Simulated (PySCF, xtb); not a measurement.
Al(F)2(Cl)(OH2) (AlClF2H2O), SMILES O.[F][Al]([F])[Cl] (of its parts, which are bonded in the computed structure), neutral, multiplicity 1.

xtb 6.7.1 with GFN2-xTB at its own geometry gives an orbital gap of 7.33 eV and a dipole moment of 5.89 D.

Coordinates come from a PBE0-D3(BJ)/def2-SVP optimisation.

What does PBE0/def2-TZVP run with PySCF give? (An estimate is asked for; the answer gives what the named calculation found.)

gap 8.18 eV (levels -9.01 and -0.83 eV), dipole 5.08 D.
